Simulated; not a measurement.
Results of a calculation; reference values are marked as such.
All-electron atom: the krypton ion Kr2+ in [Ar] 3d10 4s2 4p2 4f2 (not the ground configuration). Level of theory: scalar-relativistic Kohn-Sham, PBE, spin-polarised, spherical densities, finite nucleus; open shells are filled with parallel spins first; Fermi nuclear charge, rms radius 4.1884 fm (a radial shooting solver on a logarithmic mesh with Libxc functionals).

X-ray form factor f0, the Fourier transform of the density (f0(0) = 34):

sin(theta)/lambda (1/angstrom),f0 (electrons)
0.05,33.021
0.1,31.155
0.15,29.451
0.2,27.850
0.25,26.215
0.3,24.584
0.4,21.566
0.5,18.920
0.6,16.563
0.8,12.605
1,9.748
1.25,7.574
1.5,6.385
2,5.056

Run time: the run behind this needed 0.14 s (wall time) on one thread (processor not recorded).
